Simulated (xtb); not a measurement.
xtb input (GFN-FF):

```bash
xtb mol.xyz --gfnff --opt tight --chrg 0 --uhf 0
```
mol.xyz:
```
4

B     -0.01632837     0.70064774    -0.02212668
Cl     1.51843406    -0.12274083     0.01539562
Cl    -1.51105255    -0.19399853    -0.00539289
H     -0.04384379     1.88133042    -0.05941303
```

Output:

```
           -------------------------------------------------
          |                Calculation Setup                |
           -------------------------------------------------

          ==================== Thresholds ====================
          CN  :   150.00000
          rep :   500.00000
          disp:  2500.00000
          HB1 :   250.00000
          HB2 :   450.00000

          Pauling EN used:
          Z : 1  EN :  2.20
          Z : 5  EN :  2.04
          Z :17  EN :  3.16
          electric field strengths (au): 0.000

           -------------------------------------------------
          |           Force Field Initialization            |
           -------------------------------------------------

          distances ...
          ----------------------------------------
          generating topology and atomic info file ...
          pair mat ...
          computing topology distances matrix with Floyd-Warshall algo ...
          making topology EEQ charges ...
          #fragments for EEQ constrain: 1
          ----------------------------------------
          generating topology and atomic info file ...
          pair mat ...
          computing topology distances matrix with Floyd-Warshall algo ...
          making topology EEQ charges ...
          #fragments for EEQ constrain: 1
          rings ...
          # BATM   0
          # H in HB   1
          doing iterative Hueckel for 1 subsystem(s) ...

  atom   neighbors  erfCN metchar sp-hybrid imet pi  qest     coordinates
    1  B       3    2.77   0.02         2    0    1   0.041   -0.030856    1.324032   -0.041813
    2  Cl      1    1.03   0.00         0    0    1  -0.059    2.869425   -0.231947    0.029094
    3  Cl      1    1.03   0.00         0    0    1  -0.059   -2.855475   -0.366604   -0.010191
    4  H       1    0.96   0.01         0    0    0   0.077   -0.082853    3.555199   -0.112274

          #atoms :   4
          #bonds :   3
          #angl  :   3
          #tors  :   1
          #nmol  :   1
          #optfrag :   1
           -------------------------------------------------
          |                   G F N - F F                   |
          |          A general generic force-field          |
          |                  Version 1.0.3                  |
           -------------------------------------------------
          Number of HB bonds (bound hydrogen)     6
          Number of HB bonds (unbound hydrogen)   0
          Number of XB bonds                      0

[...]
   maximum displ.:     0.0006775 α      in ANC's #2, #5, #4, ...

   *** GEOMETRY OPTIMIZATION CONVERGED AFTER 6 ITERATIONS ***

------------------------------------------------------------------------
 total energy gain   :        -0.0004309 Eh       -0.2704 kcal/mol
 total RMSD          :         0.0315086 a0        0.0167 Å
 total power (kW/mol):        -0.1885705 (step) -759.0997 (real)
------------------------------------------------------------------------

 ANCopt (total)                0 d,  0 h,  0 min,  0.002 sec
 optimizer setup                ...        0 min,  0.000 sec (  7.876%)
 model hessian                  ...        0 min,  0.000 sec (  8.734%)
 ANC generation                 ...        0 min,  0.000 sec (  6.294%)
 coordinate transformation      ...        0 min,  0.000 sec (  2.082%)
 single point calculation       ...        0 min,  0.000 sec ( 19.036%)
 optimization log               ...        0 min,  0.000 sec ( 15.757%)
 hessian update                 ...        0 min,  0.000 sec (  1.136%)
 rational function              ...        0 min,  0.000 sec ( 17.364%)

================
 final structure:
================
4
 xtb: 6.7.1
B           -0.01685113751205        0.72307936026713       -0.02283369901507
Cl           1.52161421295259       -0.13855485033193        0.01591599140193
Cl          -1.51349253876359       -0.20994474566972       -0.00491108427286
H           -0.04406118667695        1.89065903573452       -0.05970818811401

 Bond Distances (Angstroems)
 ---------------------------
B1-Cl2=1.7637        B1-Cl3=1.7637        B1-H4=1.1685         Cl2-B1=1.7637        Cl3-B1=1.7637        H4-B1=1.1685
 B  H  Rav=1.1685 sigma=0.0000  Rmin=1.1685  Rmax=1.1685     1
 Cl B  Rav=1.7637 sigma=0.0000  Rmin=1.7637  Rmax=1.7637     2

 selected bond angles (degree)
 --------------------
Cl3-B1-Cl2=118.78              H4-B1-Cl2=120.61               H4-B1-Cl3=120.61

 selected dihedral angles (degree)
 ---------------------------------

           -------------------------------------------------
          |                Final Singlepoint                |
           -------------------------------------------------
         :::::::::::::::::::::::::::::::::::::::::::::::::::::
         ::                     SUMMARY                     ::
         :::::::::::::::::::::::::::::::::::::::::::::::::::::
         :: total energy              -0.259982899661 Eh    ::
         :: gradient norm              0.000102893357 Eh/a0 ::
         ::.................................................::
         :: bond energy               -0.264175030707 Eh    ::
         :: angle energy               0.001130917230 Eh    ::
         :: torsion energy             0.000000000000 Eh    ::
         :: repulsion energy           0.008928236222 Eh    ::
         :: electrostat energy        -0.004416289397 Eh    ::
         :: dispersion energy         -0.001450733008 Eh    ::
         :: HB energy                  0.000000000000 Eh    ::
         :: XB energy                  0.000000000000 Eh    ::
         :: bonded atm energy          0.000000000000 Eh    ::
         :: external energy            0.000000000000 Eh    ::
         :: add. restraining           0.000000000000 Eh    ::
         :: total charge               0.000000000000 e     ::
         :::::::::::::::::::::::::::::::::::::::::::::::::::::

           -------------------------------------------------
          |                Property Printout                |
           -------------------------------------------------

molecular dipole:
                 x           y           z       tot (Debye)
 q only:       -0.010       0.415      -0.013       1.057
           -------------------------------------------------
          |                Geometry Summary                 |
           -------------------------------------------------

      molecular mass/u    :       82.7248440
   center of mass at/Å    :        0.0007416      -0.0318215       0.0010048
  moments of inertia/u·Å² :        0.1134205E+02   0.1633920E+03   0.1747341E+03
rotational constants/cm⁻¹ :        0.1486295E+01   0.1031729E+00   0.9647592E-01

 * 3 selected distances

     #   Z          #   Z                                           value/Å
     1   5 B        2  17 Cl                                      1.7637435
     1   5 B        3  17 Cl                                      1.7637435 (max)
     1   5 B        4   1 H                                       1.1684788 (min)

 * 2 distinct bonds (by element types)

   Z      Z             #   av. dist./Å        max./Å        min./Å
   1 H    5 B           1     1.1684788     1.1684788     1.1684788
   5 B   17 Cl          2     1.7637435     1.7637435     1.7637435

optimized geometry written to: xtbopt.xyz

           -------------------------------------------------
          | TOTAL ENERGY               -0.259982899661 Eh   |
          | GRADIENT NORM               0.000102893357 Eh/α |
           -------------------------------------------------
########################################################################
[WARNING] Runtime exception occurred
-1- gfnff_setup: Could not read topology file.
########################################################################

------------------------------------------------------------------------
------------------------------------------------------------------------
 total:
Note: The following floating-point exceptions are signalling: IEEE_UNDERFLOW_FLAG IEEE_DENORMAL
normal termination of xtb
 SCF:
 ANC optimizer:
```
